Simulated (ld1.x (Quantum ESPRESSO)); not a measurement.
Building the ultrasoft potential for Md (PBE, scalar-relativistic).

```json
{
 "Element": "mendelevium (Md)",
 "Generator": "ld1.x (Quantum ESPRESSO) 7.5",
 "Type": "ultrasoft",
 "Functional": "PBE",
 "Relativity": "scalar-relativistic",
 "Frozen core": "[Xe] 4f14 5d10",
 "Valence charge": "23",
 "Reference configuration": "5f13 6s2 6p6 6d0 7s1 7p0 (charge +1)",
 "Partial waves": "6s (bound): rcut 1.55, rcutus 1.90 bohr; 7s (bound): rcut 1.55, rcutus 1.90 bohr; 6p (bound): rcut 2.05, rcutus 2.15 bohr; 7p (bound, empty): rcut 2.05, rcutus 2.15 bohr; 6d (bound, empty): rcut 3.50, rcutus 3.90 bohr; 6d channel at 2.1 Ry: rcut 3.50, rcutus 3.90 bohr; 5f (bound): rcut 0.75, rcutus 0.90 bohr; 5f channel at 0.55 Ry: rcut 0.75, rcutus 0.90 bohr",
 "Local potential": "all-electron potential smoothed inside 3.40 bohr (lloc = -1)",
 "Core correction": "none",
 "Augmentation charge": "PSQ, inside the norm-conserving radii"
}
```

All-electron outer shells of the reference configuration (PBE, scalar-relativistic, ld1.x):

| shell | level (eV) | outermost node (bohr) | outermost maximum (bohr) |
| --- | --- | --- | --- |
| 5p | -299.07 | 0.35 | 0.60 |
| 5d | -148.41 | 0.37 | 0.67 |
| 6s | -68.98 | 0.65 | 1.12 |
| 6p | -32.20 | 0.75 | 1.38 |
| 5f | -12.31 | 0.36 | 0.81 |
| 7s | -9.68 | 1.47 | 2.96 |
| 6d | -6.10 | 0.89 | 2.22 |
| 7p | -5.15 | 1.94 | 4.25 |

Results:

```json
{
 "Cutoffs needed": "260 Ry and over 300 Ry (the cutoffs (Ry, on a coarse ladder) from which the occupation-weighted sum of valence levels, in a spherical-Bessel basis at the reference potential, stays within 10 and 1 mRy of its value at 400 Ry)",
 "Ghost test": "no extra level below or beside the all-electron valence levels (s, p, d, f tested) (spherical-Bessel basis up to 400 Ry, 20 bohr box)",
 "Largest excitation error": "-109 meV (all-electron minus pseudo) for 5f13 6s1 6p6 6d0 7s2 7p0, out of 7 test configurations",
 "Lowest eigenvalue of the overlap operator": "0.25 (s channel)",
 "Density cutoff estimated by the generator": "974 Ry"
}
```

Generation and tests took about 3.5 s on one core of a shared server CPU.
